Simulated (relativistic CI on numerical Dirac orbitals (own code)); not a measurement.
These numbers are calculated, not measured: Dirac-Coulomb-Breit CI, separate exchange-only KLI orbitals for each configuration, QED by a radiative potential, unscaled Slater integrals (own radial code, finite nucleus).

CI space (outside the closed core 1s2): 2s²2p⁴, 2s2p⁵, 2p⁶, 2s²2p³3s, 2s²2p³3p, 2p⁵3s, 2s²2p³3d, 2p⁵3p, 2p⁵3d, 2s2p⁴3s, 2s2p⁴3p, 2s2p⁴3d, 2s²2p³4s, 2s²2p³4p, 2s²2p³4d, 2s²2p³4f, 2s²2p²3s², 2s²2p²3s3p, 2s²2p³5s, 2s²2p²3s3d, 2s²2p³5p, 2s²2p²3p², 2s²2p³5d, 2s²2p³5f, 2s²2p³5g, 2s²2p²3p3d, 2s2p⁴4s, 2s2p³3s², 2s2p⁴4p, 2s²2p²3d², 2s2p⁴4d, 2s2p⁴4f, 2s2p³3s3p, 2s2p³3s3d, 2s2p³3p², 2s2p³3p3d. Levels of other configurations are missing.

At this charge energies of transitions that change n are usually good to better than 1 %, and those within a shell (Δn = 0) to a few per cent.

Outline of the computed level scheme of Bk XC. Lowest level of each configuration: 2s²2p⁴ ³P2 at 0.0 eV; 2s2p⁵ ³P°2 at 5787.6 eV; 2p⁶ ¹S0 at 11758.9 eV; 2s²2p³3s ³P°2 at 14662.4 eV; 2s²2p³3p ³D2 at 14855.9 eV; 2s²2p³3d ³D°2 at 16507.8 eV; 2s2p⁴3s ⁵P3 at 20353.5 eV; 2s2p⁴3p ³D°3 at 20555.3 eV.

Some strong electric-dipole decays among the lowest 45 levels: 2s²2p³3d ³D°3 → 2s²2p⁴ ³P2 (7.2e+15 s⁻¹); 2s²2p³3d ¹P°1 → 2s²2p⁴ ¹S0 (4.5e+15 s⁻¹); 2s²2p³3d ³D°2 → 2s²2p⁴ ³P2 (3.2e+15 s⁻¹); 2s2p⁴3p ³D°3 → 2s²2p⁴ ³P2 (1.7e+15 s⁻¹); 2s2p⁴3s ³P2 → 2s2p⁵ ³P°2 (8.7e+14 s⁻¹); 2s²2p³3s ¹D°2 → 2s²2p⁴ ¹D2 (8.7e+14 s⁻¹); 2s²2p³3d ³D°1 → 2s²2p⁴ ³P2 (8.2e+14 s⁻¹); 2s²2p³3s ³S°1 → 2s²2p⁴ ³P1 (8.2e+14 s⁻¹).

LS names give the leading component of a level, which can be under half, so a name can repeat, a term be missing and a line seem to break the LS rules.

Timing: the calculation behind this took 5.1 s on one thread (processor not recorded).
